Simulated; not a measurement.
Relaxation of Si(SiH3)4 (start shape: trigonal monopyramidal). Method: PBE/def2-TZVP, restricted.

Input:
```yaml
crystal:
  periodic: [false, false, false]
  atoms:
    - { symbol: Si, position_ang: [0.0, 0.0, -0.6286] }
    - { symbol: Si, position_ang: [0.0, 0.0, 1.6726] }
    - { symbol: H, position_ang: [-1.3951, 0.0, 2.1666] }
    - { symbol: H, position_ang: [0.6976, -1.2082, 2.1666] }
    - { symbol: H, position_ang: [0.6976, 1.2082, 2.1666] }
    - { symbol: Si, position_ang: [2.3012, 0.0, -0.6286] }
    - { symbol: H, position_ang: [2.7952, 0.0, 0.7665] }
    - { symbol: H, position_ang: [2.7952, -1.2082, -1.3262] }
    - { symbol: H, position_ang: [2.7952, 1.2082, -1.3262] }
    - { symbol: Si, position_ang: [-1.1506, 1.9929, -0.6286] }
    - { symbol: H, position_ang: [-1.3976, 2.4207, -2.0237] }
    - { symbol: H, position_ang: [-2.4439, 1.8166, 0.0689] }
    - { symbol: H, position_ang: [-0.3513, 3.0248, 0.0689] }
    - { symbol: Si, position_ang: [-1.1506, -1.9929, -0.6286] }
    - { symbol: H, position_ang: [-1.3976, -2.4207, -2.0237] }
    - { symbol: H, position_ang: [-0.3513, -3.0248, 0.0689] }
    - { symbol: H, position_ang: [-2.4439, -1.8166, 0.0689] }
basis:
  gaussian: { orbitals: def2-TZVP }
hamiltonian:
  xc: pbe
magnetization:
  spin_polarized: false
relax:
  f_tol: 0.004
  max_steps: 150
  escape_saddle: false
```

Output:

```
[...]
integrals: 0.28 GiB planned
1788 factors; their error is unknown
mean field: 1.51 GiB planned
mean field evaluation 32: about -39563.4407 eV, gradient 1.6e-5 eV
mean field -39563.44071541 eV, -1453.9296292280 hartree, gradient 1.6e-5 eV, S^2 0.000000; 0 other end points of the search recorded, 0 dependent functions left out
the calculation of the forces begins
reference -39563.44078142 eV, -1453.9296316537 hartree; 41, 41 occupied and 216, 216 virtual orbitals, 1788 factors
relax step   3: F+E_penalty+E_count = -39563.44071541 eV  Δ(F+E_penalty+E_count) = -6.784e-2 eV  max|allowed force component| = 1.649e-1 eV/Å  Δτ_max = 0.1554 Å  (27 SCF iters, accepted)
these checks for a lower state are left out or cut short: starts, cluster_reference, orbital_swaps, neighbouring_geometries, increment
integrals: 0.28 GiB planned
1788 factors; their error is unknown
mean field: 1.52 GiB planned
mean field -39563.53857315 eV, -1453.9332254335 hartree, gradient 2.6e-5 eV, S^2 0.000000; 0 other end points of the search recorded, 0 dependent functions left out
the calculation of the forces begins
reference -39563.53863902 eV, -1453.9332278541 hartree; 41, 41 occupied and 216, 216 virtual orbitals, 1788 factors
relax step   4: F+E_penalty+E_count = -39563.53857315 eV  Δ(F+E_penalty+E_count) = -9.786e-2 eV  max|allowed force component| = 8.078e-2 eV/Å  Δτ_max = 0.2000 Å  (27 SCF iters, accepted)
these checks for a lower state are left out or cut short: starts, cluster_reference, orbital_swaps, neighbouring_geometries, increment
integrals: 0.28 GiB planned
1788 factors; their error is unknown
mean field: 1.52 GiB planned
mean field -39563.59049206 eV, -1453.9351334182 hartree, gradient 1.1e-5 eV, S^2 0.000000; 0 other end points of the search recorded, 0 dependent functions left out
the calculation of the forces begins
reference -39563.59055827 eV, -1453.9351358514 hartree; 41, 41 occupied and 216, 216 virtual orbitals, 1788 factors
relax step   5: F+E_penalty+E_count = -39563.59049206 eV  Δ(F+E_penalty+E_count) = -5.192e-2 eV  max|allowed force component| = 2.078e-1 eV/Å  Δτ_max = 0.1963 Å  (27 SCF iters, accepted)
these checks for a lower state are left out or cut short: starts, cluster_reference, orbital_swaps, neighbouring_geometries, increment
integrals: 0.28 GiB planned
1788 factors; their error is unknown
mean field: 1.52 GiB planned
mean field -39563.60441115 eV, -1453.9356449356 hartree, gradient 1.3e-5 eV, S^2 0.000000; 0 other end points of the search recorded, 0 dependent functions left out
the calculation of the forces begins
reference -39563.60447726 eV, -1453.9356473651 hartree; 41, 41 occupied and 216, 216 virtual orbitals, 1788 factors
relax step   6: F+E_penalty+E_count = -39563.60441115 eV  Δ(F+E_penalty+E_count) = -1.392e-2 eV  max|allowed force component| = 3.029e-1 eV/Å  Δτ_max = 0.1506 Å  (27 SCF iters, accepted)
these checks for a lower state are left out or cut short: starts, cluster_reference, orbital_swaps, neighbouring_geometries, increment
integrals: 0.28 GiB planned
1788 factors; their error is unknown
mean field: 1.52 GiB planned
mean field evaluation 64: about -39563.6243 eV, gradient 2.3e-5 eV
mean field -39563.62427427 eV, -1453.9363748916 hartree, gradient 2.3e-5 eV, S^2 0.000000; 0 other end points of the search recorded, 0 dependent functions left out
the calculation of the forces begins
reference -39563.62434027 eV, -1453.9363773172 hartree; 41, 41 occupied and 216, 216 virtual orbitals, 1788 factors
relax step   7: F+E_penalty+E_count = -39563.62427427 eV  Δ(F+E_penalty+E_count) = -1.986e-2 eV  max|allowed force component| = 1.193e-2 eV/Å  Δτ_max = 0.0778 Å  (27 SCF iters, accepted)
these checks for a lower state are left out or cut short: starts, cluster_reference, orbital_swaps, neighbouring_geometries, increment
integrals: 0.28 GiB planned
1788 factors; their error is unknown
mean field: 1.52 GiB planned
mean field -39563.62500822 eV, -1453.9364018640 hartree, gradient 2.2e-5 eV, S^2 0.000000; 0 other end points of the search recorded, 0 dependent functions left out
the calculation of the forces begins
reference -39563.62507420 eV, -1453.9364042887 hartree; 41, 41 occupied and 216, 216 virtual orbitals, 1788 factors
relax step   8: F+E_penalty+E_count = -39563.62500822 eV  Δ(F+E_penalty+E_count) = -7.340e-4 eV  max|allowed force component| = 3.352e-3 eV/Å  Δτ_max = 0.0244 Å  (29 SCF iters, accepted)
these checks for a lower state are left out or cut short: starts, cluster_reference, orbital_swaps, neighbouring_geometries, increment
integrals: 0.28 GiB planned
1788 factors; their error is unknown
mean field: 1.52 GiB planned
mean field -39563.62518922 eV, -1453.9364085153 hartree, gradient 2.2e-5 eV, S^2 0.000000; 0 other end points of the search recorded, 0 dependent functions left out
the calculation of the forces begins
reference -39563.62525514 eV, -1453.9364109380 hartree; 41, 41 occupied and 216, 216 virtual orbitals, 1788 factors
relax step   9: F+E_penalty+E_count = -39563.62518922 eV  Δ(F+E_penalty+E_count) = -1.810e-4 eV  max|allowed force component| = 1.474e-2 eV/Å  Δτ_max = 0.0286 Å  (29 SCF iters, accepted)
these checks for a lower state are left out or cut short: starts, cluster_reference, orbital_swaps, neighbouring_geometries, increment
integrals: 0.28 GiB planned
1788 factors; their error is unknown
mean field: 1.52 GiB planned
mean field -39563.62514239 eV, -1453.9364067947 hartree, gradient 1.1e-5 eV, S^2 0.000000; 0 other end points of the search recorded, 0 dependent functions left out
the calculation of the forces begins
reference -39563.62520832 eV, -1453.9364092173 hartree; 41, 41 occupied and 216, 216 virtual orbitals, 1788 factors
relax step  10: F+E_penalty+E_count = -39563.62514239 eV  Δ(F+E_penalty+E_count) = +4.682e-5 eV  max|allowed force component| = 1.996e-2 eV/Å  Δτ_max = 0.0056 Å  (22 SCF iters, rejected (line search))
these checks for a lower state are left out or cut short: starts, cluster_reference, orbital_swaps, neighbouring_geometries, increment
integrals: 0.28 GiB planned
1788 factors; their error is unknown
mean field: 1.52 GiB planned
mean field -39563.62522745 eV, -1453.9364099204 hartree, gradient 6.4e-5 eV, S^2 0.000000; 0 other end points of the search recorded, 0 dependent functions left out
the calculation of the forces begins
reference -39563.62529338 eV, -1453.9364123433 hartree; 41, 41 occupied and 216, 216 virtual orbitals, 1788 factors
relax step  11: F+E_penalty+E_count = -39563.62522745 eV  Δ(F+E_penalty+E_count) = -3.823e-5 eV  max|allowed force component| = 2.464e-3 eV/Å  Δτ_max = 0.0028 Å  (20 SCF iters, accepted)
integrals: 0.28 GiB planned
1788 factors; their error is unknown
mean field: 1.52 GiB planned
mean field evaluation 96: about -39561.0799 eV, gradient 2.4e1 eV
mean field -39563.62522745 eV, -1453.9364099204 hartree, gradient 6.4e-5 eV, S^2 0.000000; 1 other end points of the search recorded, 0 dependent functions left out
the calculation of the forces begins
reference -39563.62529338 eV, -1453.9364123433 hartree; 41, 41 occupied and 216, 216 virtual orbitals, 1788 factors
Total energy: -39563.62529338 eV, -1453.9364123433 hartree
Atom 0 at    -0.009702     0.000000     0.004732 Å, force    -0.002464     0.000000    -0.000015 eV/Å
Atom 1 at    -0.008757    -0.000000     2.354420 Å, force     0.000429     0.000000    -0.001020 eV/Å
Atom 2 at    -1.408876     0.000000     2.885093 Å, force     0.000273     0.000000     0.000033 eV/Å
Atom 3 at     0.696832    -1.214856     2.872284 Å, force    -0.000026     0.000114     0.000397 eV/Å
Atom 4 at     0.696832     1.214856     2.872284 Å, force    -0.000026    -0.000114     0.000397 eV/Å
Atom 5 at     2.218135     0.000000    -0.778801 Å, force     0.000427     0.000000     0.000044 eV/Å
Atom 6 at     3.181344    -0.000000     0.367519 Å, force     0.000419    -0.000000     0.000531 eV/Å
Atom 7 at     2.484166    -1.213275    -1.614924 Å, force    -0.000230    -0.000208    -0.000043 eV/Å
Atom 8 at     2.484166     1.213275    -1.614924 Å, force    -0.000230     0.000208    -0.000043 eV/Å
Atom 9 at    -1.110544     1.919603    -0.785340 Å, force     0.001285     0.000496     0.000360 eV/Å
Atom 10 at    -1.111364     1.936354    -2.282538 Å, force    -0.000248     0.000611    -0.000357 eV/Å
Atom 11 at    -2.529338     1.952078    -0.307993 Å, force    -0.000016    -0.000217     0.000164 eV/Å
Atom 12 at    -0.415775     3.153108    -0.297819 Å, force    -0.000306     0.000546    -0.000307 eV/Å
Atom 13 at    -1.110544    -1.919603    -0.785340 Å, force     0.001285    -0.000496     0.000360 eV/Å
Atom 14 at    -1.111364    -1.936354    -2.282538 Å, force    -0.000248    -0.000611    -0.000357 eV/Å
Atom 15 at    -0.415775    -3.153108    -0.297819 Å, force    -0.000306    -0.000546    -0.000307 eV/Å
Atom 16 at    -2.529338    -1.952078    -0.307993 Å, force    -0.000016     0.000217     0.000164 eV/Å
Dipole moment:     0.004338    -0.000000    -0.000952 e Å
```

Vibrations at the relaxed geometry, end of the output:

```
Atom 10 at    -1.111364     1.936354    -2.282538 Å, force    -0.000249     0.000612    -0.000358 eV/Å
Atom 11 at    -2.529338     1.952078    -0.307993 Å, force    -0.000017    -0.000217     0.000165 eV/Å
Atom 12 at    -0.415775     3.153108    -0.297820 Å, force    -0.000307     0.000545    -0.000307 eV/Å
Atom 13 at    -1.110544    -1.919603    -0.785340 Å, force     0.001287    -0.000497     0.000359 eV/Å
Atom 14 at    -1.111364    -1.936354    -2.282538 Å, force    -0.000249    -0.000612    -0.000358 eV/Å
Atom 15 at    -0.415775    -3.153108    -0.297820 Å, force    -0.000307    -0.000545    -0.000307 eV/Å
Atom 16 at    -2.529338    -1.952078    -0.307993 Å, force    -0.000017     0.000217     0.000165 eV/Å
Dipole moment:     0.004338     0.000000    -0.000952 e Å
Vibrations: -80.27 75.54 75.56 81.45 85.14 88.11 88.15 93.28 93.42 292.47 421.44 421.50 421.54 441.59 458.20 458.23 534.62 534.72 551.13 551.16 552.10 822.22 822.32 827.24 877.05 900.73 900.75 901.09 905.09 905.12 908.42 908.71 908.72 2145.10 2145.22 2145.25 2150.51 2159.49 2159.52 2160.47 2161.42 2161.43 2163.35 2163.39 2164.33 cm⁻¹, zero-point energy 2.652413 eV
```

Outcome: the intended bonds are there, in a shape that is tetrahedral; first-order saddle, 80i cm⁻¹. Following the imaginary mode down leads 0.030 eV lower, to a minimum (same bonds, tetrahedral; Td). Bonds are judged by distance (1.2 times the sum of covalent radii, 1.32 for bridging hydrogen, 1.5 where pieces are held stiffly; atoms across a flat four-ring of two O, N, S or halogen bridges, and doubly bridged s-block atoms, are not joined).
